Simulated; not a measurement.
Nudged elastic band run: H$_{6}$OSn

Input:

```yaml
crystal:
  periodic: [false, false, false]
  atoms:
    - { symbol: Sn, position_ang: [-0.246295, 0.378239, -0.281454] }
    - { symbol: O, position_ang: [0.248873, -0.123274, 1.585858] }
    - { symbol: H, position_ang: [-0.544123, -0.320305, 2.122255] }
    - { symbol: H, position_ang: [1.27699, 0.749624, -0.960767] }
    - { symbol: H, position_ang: [-1.290018, 1.745927, -0.209437] }
    - { symbol: H, position_ang: [-1.021452, -0.956847, -1.042935] }
    - { symbol: H, position_ang: [1.4063, -2.658701, 2.243056] }
    - { symbol: H, position_ang: [1.136127, -1.942062, 2.042224] }
basis:
  gaussian: { orbitals: def2-SVP }
hamiltonian:
  xc: lda
neb:
  order_check: false
  images: 5
  f_tol: 0.05
  max_iterations: 60
  final_atoms:
    - { symbol: Sn, position_ang: [0.44634073, 0.01494479, -0.24824438] }
    - { symbol: O, position_ang: [-0.54988489, -0.66160072, 2.37930814] }
    - { symbol: H, position_ang: [-1.12378649, -1.37282057, 2.03379643] }
    - { symbol: H, position_ang: [1.09408024, 0.29374767, -1.82894422] }
    - { symbol: H, position_ang: [0.09394098, 1.52682287, 0.45935651] }
    - { symbol: H, position_ang: [-0.949888, -0.96043909, -0.46807804] }
    - { symbol: H, position_ang: [1.66242556, -0.84702936, 0.61020105] }
    - { symbol: H, position_ang: [0.29317387, -1.12102458, 2.56140451] }
  initial_path:
    images:
      - { positions_ang: [[-0.246295, 0.378239, -0.281454], [0.248873, -0.123274, 1.585858], [-0.544123, -0.320305, 2.122255], [1.27699, 0.749624, -0.960767], [-1.290018, 1.745927, -0.209437], [-1.021452, -0.956847, -1.042935], [1.4063, -2.658701, 2.243056], [1.136127, -1.942062, 2.042224]] }
      - { positions_ang: [[-0.17481006, 0.26484513, -0.17774528], [0.18327551, -0.11571215, 1.835232], [-0.64255259, -0.35348178, 2.30989385], [1.38018221, 0.5349583, -0.8425228], [-1.1590209, 1.65508803, -0.28405379], [-0.9631045, -1.0913988, -0.89717064], [1.29892619, -2.30341243, 1.67396706], [1.04350615, -1.71828531, 1.8811996]] }
      - { positions_ang: [[-0.10332511, 0.15145126, -0.07403656], [0.11767802, -0.1081503, 2.084606], [-0.74098219, -0.38665855, 2.4975327], [1.48337441, 0.32029261, -0.7242786], [-1.0280238, 1.56424906, -0.35867058], [-0.90475701, -1.22595059, -0.75140629], [1.19155238, -1.94812387, 1.10487813], [0.9508853, -1.49450861, 1.7201752]] }
      - { positions_ang: [[-0.03184017, 0.03805738, 0.02967216], [0.05208054, -0.10058844, 2.33398001], [-0.83941178, -0.41983533, 2.68517154], [1.58656662, 0.10562691, -0.6060344], [-0.8970267, 1.47341009, -0.43328737], [-0.84640951, -1.36050239, -0.60564193], [1.08417857, -1.5928353, 0.53578919], [0.85826444, -1.27073192, 1.55915079]] }
      - { positions_ang: [[0.12755346, 0.03035318, -0.06296669], [-0.14857461, -0.28759254, 2.34908938], [-0.93420335, -0.73749708, 2.46804651], [1.42240449, 0.16833383, -1.01367101], [-0.56670414, 1.49121435, -0.13573941], [-0.88090234, -1.22714796, -0.5597873], [1.27692757, -1.34423332, 0.56059314], [0.66990092, -1.22082947, 1.89323537]] }
      - { positions_ang: [[0.2869471, 0.02264899, -0.15560554], [-0.34922975, -0.47459663, 2.36419876], [-1.02899492, -1.05515882, 2.25092147], [1.25824237, 0.23104075, -1.42130761], [-0.23638158, 1.50901861, 0.16180855], [-0.91539517, -1.09379353, -0.51393267], [1.46967656, -1.09563134, 0.5853971], [0.48153739, -1.17092703, 2.22731994]] }
      - { positions_ang: [[0.44634073, 0.01494479, -0.24824438], [-0.54988489, -0.66160072, 2.37930814], [-1.12378649, -1.37282057, 2.03379643], [1.09408024, 0.29374767, -1.82894422], [0.09394098, 1.52682287, 0.45935651], [-0.949888, -0.96043909, -0.46807804], [1.66242556, -0.84702936, 0.61020105], [0.29317387, -1.12102458, 2.56140451]] }
```

Command:

```bash
$ dft run input.yaml --threads 1 --pin off --max-ram 2048MiB --backend cpu --events-out ev --progress --plain --runs-dir out
```

Output, in part (warnings, iteration lines):

```
NEB end point (image 0): max|allowed force component| = 1.298e-2 eV/Å (the criterion of neb.relax_end_points is 1.000e-2)
NEB end point (image 6): max|allowed force component| = 5.503e-3 eV/Å (the criterion of neb.relax_end_points is 1.000e-2)
NEB iter   1: max|band force component| = 6.596e0 eV/Å  barrier→ = 1.9212 eV  barrier← = 2.2694 eV  Δτ_max = 0.2000 Å  (170 SCF iters)
NEB iter   2: max|band force component| = 2.128e0 eV/Å  barrier→ = 1.0548 eV  barrier← = 1.4030 eV  Δτ_max = 0.2000 Å  (149 SCF iters)
NEB iter   3: max|band force component| = 1.248e0 eV/Å  barrier→ = 0.7257 eV  barrier← = 1.0739 eV  Δτ_max = 0.2000 Å  (137 SCF iters)
NEB iter   4: max|band force component| = 1.051e0 eV/Å  barrier→ = 0.6846 eV  barrier← = 1.0328 eV  Δτ_max = 0.2000 Å  (127 SCF iters)
NEB iter   5: max|band force component| = 1.044e0 eV/Å  barrier→ = 0.7506 eV  barrier← = 1.0988 eV  Δτ_max = 0.2000 Å  (125 SCF iters)
NEB iter   6: max|band force component| = 8.718e-1 eV/Å  barrier→ = 0.5491 eV  barrier← = 0.8973 eV  Δτ_max = 0.1078 Å  (126 SCF iters)
NEB iter   7: max|band force component| = 9.634e-1 eV/Å  barrier→ = 0.4891 eV  barrier← = 0.8373 eV  Δτ_max = 0.0481 Å  (119 SCF iters)
NEB iter   8: max|band force component| = 3.967e-1 eV/Å  barrier→ = 0.5070 eV  barrier← = 0.8552 eV  CI = image 3  Δτ_max = 0.0550 Å  (118 SCF iters)
NEB iter   9: max|band force component| = 4.340e-1 eV/Å  barrier→ = 0.5285 eV  barrier← = 0.8767 eV  CI = image 3  Δτ_max = 0.1101 Å  (122 SCF iters)
NEB iter  10: max|band force component| = 1.169e0 eV/Å  barrier→ = 0.5631 eV  barrier← = 0.9114 eV  CI = image 3  Δτ_max = 0.0549 Å  (124 SCF iters)
NEB iter  11: max|band force component| = 6.322e-1 eV/Å  barrier→ = 0.6052 eV  barrier← = 0.9535 eV  CI = image 3  Δτ_max = 0.0555 Å  (118 SCF iters)
NEB iter  12: max|band force component| = 5.928e-1 eV/Å  barrier→ = 0.7103 eV  barrier← = 1.0585 eV  CI = image 3  Δτ_max = 0.0569 Å  (121 SCF iters)
NEB iter  13: max|band force component| = 5.323e-1 eV/Å  barrier→ = 0.7412 eV  barrier← = 1.0895 eV  CI = image 3  Δτ_max = 0.0548 Å  (115 SCF iters)
NEB iter  14: max|band force component| = 4.089e-1 eV/Å  barrier→ = 0.7720 eV  barrier← = 1.1202 eV  CI = image 3  Δτ_max = 0.0561 Å  (120 SCF iters)
NEB iter  15: max|band force component| = 8.051e-1 eV/Å  barrier→ = 0.7895 eV  barrier← = 1.1377 eV  CI = image 3  Δτ_max = 0.0275 Å  (119 SCF iters)
NEB iter  16: max|band force component| = 2.642e-1 eV/Å  barrier→ = 0.7938 eV  barrier← = 1.1420 eV  CI = image 3  Δτ_max = 0.0548 Å  (121 SCF iters)
NEB iter  17: max|band force component| = 2.652e-1 eV/Å  barrier→ = 0.7976 eV  barrier← = 1.1458 eV  CI = image 3  Δτ_max = 0.0275 Å  (121 SCF iters)
NEB iter  18: max|band force component| = 1.518e-1 eV/Å  barrier→ = 0.7961 eV  barrier← = 1.1443 eV  CI = image 3  Δτ_max = 0.0275 Å  (122 SCF iters)
NEB iter  19: max|band force component| = 1.782e-1 eV/Å  barrier→ = 0.7956 eV  barrier← = 1.1438 eV  CI = image 3  Δτ_max = 0.0138 Å  (121 SCF iters)
NEB iter  20: max|band force component| = 1.239e-1 eV/Å  barrier→ = 0.7956 eV  barrier← = 1.1438 eV  CI = image 3  Δτ_max = 0.0137 Å  (121 SCF iters)
NEB iter  21: max|band force component| = 1.141e-1 eV/Å  barrier→ = 0.7956 eV  barrier← = 1.1439 eV  CI = image 3  Δτ_max = 0.0137 Å  (124 SCF iters)
NEB iter  22: max|band force component| = 1.135e-1 eV/Å  barrier→ = 0.7958 eV  barrier← = 1.1440 eV  CI = image 3  Δτ_max = 0.0275 Å  (121 SCF iters)
NEB iter  23: max|band force component| = 1.133e-1 eV/Å  barrier→ = 0.7956 eV  barrier← = 1.1438 eV  CI = image 3  Δτ_max = 0.0273 Å  (120 SCF iters)
NEB iter  24: max|band force component| = 1.222e-1 eV/Å  barrier→ = 0.7956 eV  barrier← = 1.1438 eV  CI = image 3  Δτ_max = 0.0546 Å  (116 SCF iters)
NEB iter  25: max|band force component| = 1.606e-1 eV/Å  barrier→ = 0.7956 eV  barrier← = 1.1438 eV  CI = image 3  Δτ_max = 0.0274 Å  (106 SCF iters)
NEB iter  26: max|band force component| = 1.013e-1 eV/Å  barrier→ = 0.7956 eV  barrier← = 1.1438 eV  CI = image 3  Δτ_max = 0.0544 Å  (104 SCF iters)
NEB iter  27: max|band force component| = 1.484e-1 eV/Å  barrier→ = 0.7956 eV  barrier← = 1.1438 eV  CI = image 3  Δτ_max = 0.0274 Å  (99 SCF iters)
NEB iter  28: max|band force component| = 1.190e-1 eV/Å  barrier→ = 0.7956 eV  barrier← = 1.1438 eV  CI = image 3  Δτ_max = 0.0273 Å  (91 SCF iters)
NEB iter  29: max|band force component| = 1.406e-1 eV/Å  barrier→ = 0.7956 eV  barrier← = 1.1438 eV  CI = image 3  Δτ_max = 0.0137 Å  (100 SCF iters)
NEB iter  30: max|band force component| = 7.095e-2 eV/Å  barrier→ = 0.7956 eV  barrier← = 1.1438 eV  CI = image 3  Δτ_max = 0.0273 Å  (91 SCF iters)
NEB iter  31: max|band force component| = 7.256e-2 eV/Å  barrier→ = 0.7956 eV  barrier← = 1.1438 eV  CI = image 3  Δτ_max = 0.0273 Å  (98 SCF iters)
NEB iter  32: max|band force component| = 7.296e-2 eV/Å  barrier→ = 0.7956 eV  barrier← = 1.1438 eV  CI = image 3  Δτ_max = 0.0273 Å  (97 SCF iters)
NEB iter  33: max|band force component| = 7.242e-2 eV/Å  barrier→ = 0.7956 eV  barrier← = 1.1438 eV  CI = image 3  Δτ_max = 0.0273 Å  (98 SCF iters)
NEB iter  34: max|band force component| = 6.501e-2 eV/Å  barrier→ = 0.7956 eV  barrier← = 1.1438 eV  CI = image 3  Δτ_max = 0.0273 Å  (99 SCF iters)
NEB iter  35: max|band force component| = 7.702e-2 eV/Å  barrier→ = 0.7956 eV  barrier← = 1.1438 eV  CI = image 3  Δτ_max = 0.0543 Å  (97 SCF iters)
NEB iter  36: max|band force component| = 1.042e-1 eV/Å  barrier→ = 0.7956 eV  barrier← = 1.1438 eV  CI = image 3  Δτ_max = 0.0274 Å  (97 SCF iters)
NEB iter  37: max|band force component| = 7.050e-2 eV/Å  barrier→ = 0.7956 eV  barrier← = 1.1438 eV  CI = image 3  Δτ_max = 0.0274 Å  (97 SCF iters)
NEB iter  38: max|band force component| = 7.876e-2 eV/Å  barrier→ = 0.7956 eV  barrier← = 1.1438 eV  CI = image 3  Δτ_max = 0.0273 Å  (94 SCF iters)
NEB iter  39: max|band force component| = 8.218e-2 eV/Å  barrier→ = 0.7956 eV  barrier← = 1.1438 eV  CI = image 3  Δτ_max = 0.0273 Å  (90 SCF iters)
NEB iter  40: max|band force component| = 8.078e-2 eV/Å  barrier→ = 0.7956 eV  barrier← = 1.1438 eV  CI = image 3  Δτ_max = 0.0273 Å  (94 SCF iters)
NEB iter  41: max|band force component| = 8.643e-2 eV/Å  barrier→ = 0.7956 eV  barrier← = 1.1438 eV  CI = image 3  Δτ_max = 0.0137 Å  (96 SCF iters)
NEB iter  42: max|band force component| = 7.747e-2 eV/Å  barrier→ = 0.7956 eV  barrier← = 1.1438 eV  CI = image 3  Δτ_max = 0.0137 Å  (89 SCF iters)
NEB iter  43: max|band force component| = 8.056e-2 eV/Å  barrier→ = 0.7956 eV  barrier← = 1.1438 eV  CI = image 3  Δτ_max = 0.0137 Å  (89 SCF iters)
NEB iter  44: max|band force component| = 7.644e-2 eV/Å  barrier→ = 0.7956 eV  barrier← = 1.1438 eV  CI = image 3  Δτ_max = 0.0273 Å  (89 SCF iters)
NEB iter  45: max|band force component| = 7.884e-2 eV/Å  barrier→ = 0.7956 eV  barrier← = 1.1438 eV  CI = image 3  Δτ_max = 0.0273 Å  (94 SCF iters)
NEB iter  46: max|band force component| = 9.343e-2 eV/Å  barrier→ = 0.7956 eV  barrier← = 1.1438 eV  CI = image 3  Δτ_max = 0.0137 Å  (94 SCF iters)
NEB iter  47: max|band force component| = 7.422e-2 eV/Å  barrier→ = 0.7956 eV  barrier← = 1.1438 eV  CI = image 3  Δτ_max = 0.0137 Å  (95 SCF iters)
NEB iter  48: max|band force component| = 6.679e-2 eV/Å  barrier→ = 0.7956 eV  barrier← = 1.1438 eV  CI = image 3  Δτ_max = 0.0137 Å  (94 SCF iters)
NEB iter  49: max|band force component| = 6.695e-2 eV/Å  barrier→ = 0.7956 eV  barrier← = 1.1438 eV  CI = image 3  Δτ_max = 0.0137 Å  (93 SCF iters)
NEB iter  50: max|band force component| = 6.894e-2 eV/Å  barrier→ = 0.7956 eV  barrier← = 1.1438 eV  CI = image 3  Δτ_max = 0.0273 Å  (94 SCF iters)
NEB iter  51: max|band force component| = 6.979e-2 eV/Å  barrier→ = 0.7956 eV  barrier← = 1.1438 eV  CI = image 3  Δτ_max = 0.0273 Å  (94 SCF iters)
NEB iter  52: max|band force component| = 7.237e-2 eV/Å  barrier→ = 0.7956 eV  barrier← = 1.1438 eV  CI = image 3  Δτ_max = 0.0273 Å  (93 SCF iters)
NEB iter  53: max|band force component| = 7.221e-2 eV/Å  barrier→ = 0.7956 eV  barrier← = 1.1438 eV  CI = image 3  Δτ_max = 0.0543 Å  (94 SCF iters)
NEB iter  54: max|band force component| = 7.198e-2 eV/Å  barrier→ = 0.7956 eV  barrier← = 1.1438 eV  CI = image 3  Δτ_max = 0.0548 Å  (95 SCF iters)
NEB iter  55: max|band force component| = 7.420e-2 eV/Å  barrier→ = 0.7956 eV  barrier← = 1.1438 eV  CI = image 3  Δτ_max = 0.0551 Å  (93 SCF iters)
NEB iter  56: max|band force component| = 7.042e-2 eV/Å  barrier→ = 0.7956 eV  barrier← = 1.1438 eV  CI = image 3  Δτ_max = 0.0544 Å  (94 SCF iters)
NEB iter  57: max|band force component| = 8.864e-2 eV/Å  barrier→ = 0.7956 eV  barrier← = 1.1438 eV  CI = image 3  Δτ_max = 0.0544 Å  (93 SCF iters)
NEB iter  58: max|band force component| = 9.313e-2 eV/Å  barrier→ = 0.7956 eV  barrier← = 1.1438 eV  CI = image 3  Δτ_max = 0.0549 Å  (93 SCF iters)
NEB iter  59: max|band force component| = 1.086e-1 eV/Å  barrier→ = 0.7956 eV  barrier← = 1.1438 eV  CI = image 3  Δτ_max = 0.0550 Å  (94 SCF iters)
NEB iter  60: max|band force component| = 9.419e-2 eV/Å  barrier→ = 0.7956 eV  barrier← = 1.1438 eV  CI = image 3  Δτ_max = 0.1104 Å  (92 SCF iters)
Error: NEB band did not converge after 60 iterations: max|band force component| = 9.42e-2 eV/Å (threshold 5.0e-2); raise `neb.max_iterations` in a new run, which can start from the last band evaluated (`neb.initial_path`, with `crystal.atoms` and `neb.final_atoms` set to its first and last images), …
```

It did not converge within its limit. The band didn't meet its force threshold, so its energies are provisional: the largest band force was still 0.09 eV/Å, and over the last iterations the top stayed at 0.80 eV. Neighbouring images lie up to 2.2 Å apart, so the band is torn or far too coarse. The orbitals stay closed-shell, which can raise the energy where a bond breaks towards radicals; this wasn't checked here.

Final band (atoms are numbered from 1 in the order of the input):

```json
{"image": "0", "path coordinate (Å)": "0.00", "energy (eV)": "0.00", "Sn1–O2 (Å)": "2.00", "H7–H8 (Å)": "0.79", "Sn1–H7 (Å)": "4.28"}
{"image": "1", "path coordinate (Å)": "0.98", "energy (eV)": "0.00", "Sn1–O2 (Å)": "2.00", "H7–H8 (Å)": "0.79", "Sn1–H7 (Å)": "3.67"}
{"image": "2", "path coordinate (Å)": "1.96", "energy (eV)": "0.07", "Sn1–O2 (Å)": "2.01", "H7–H8 (Å)": "0.80", "Sn1–H7 (Å)": "2.85"}
{"image": "3", "path coordinate (Å)": "2.93", "energy (eV)": "0.80", "Sn1–O2 (Å)": "2.17", "H7–H8 (Å)": "1.06", "Sn1–H7 (Å)": "2.12"}
{"image": "4", "path coordinate (Å)": "5.13", "energy (eV)": "-0.32", "Sn1–O2 (Å)": "3.11", "H7–H8 (Å)": "2.46", "Sn1–H7 (Å)": "1.72"}
{"image": "5", "path coordinate (Å)": "7.32", "energy (eV)": "-0.19", "Sn1–O2 (Å)": "3.36", "H7–H8 (Å)": "1.82", "Sn1–H7 (Å)": "1.72"}
{"image": "6", "path coordinate (Å)": "9.52", "energy (eV)": "-0.35", "Sn1–O2 (Å)": "2.89", "H7–H8 (Å)": "2.40", "Sn1–H7 (Å)": "1.72"}
```

Time of the run: 4.8 min on 1 thread of Arm Neoverse V1, on a shared host, peak memory 0.1 GiB.
